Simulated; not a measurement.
Problem. All-electron atom: No91+ in [Ne] 3s1 (the NIST ground configuration). Method: Dirac Kohn-Sham, PBE, spin-unpolarised, spherical densities, finite nucleus; Fermi nuclear charge, rms radius 5.9 fm (estimated from 0.836 A^(1/3) + 0.57 fm); computed with a radial shooting solver on a logarithmic mesh with Libxc functionals. Some entries of the table are withheld. Estimate them.

orbital  occ.  eigenvalue (hartree)  <r^2> (bohr^2)
1s1/2       2             -5867.065       0.0001925
2s1/2       2             -1421.299        0.002718
2p1/2       2                   (1)             (2)
2p3/2       4                   (3)             (4)
3s1/2       1                   (5)             (6)

Solution. 
(1) 2p1/2 eigenvalue (hartree): -1394.619
(2) 2p1/2 <r^2> (bohr^2): 0.001811
(3) 2p3/2 eigenvalue (hartree): -1149.178
(4) 2p3/2 <r^2> (bohr^2): 0.002898
(5) 3s1/2 eigenvalue (hartree): -580.3272
(6) 3s1/2 <r^2> (bohr^2): 0.01571

The run behind this took 0.06 s (wall time) on one thread (processor not recorded).
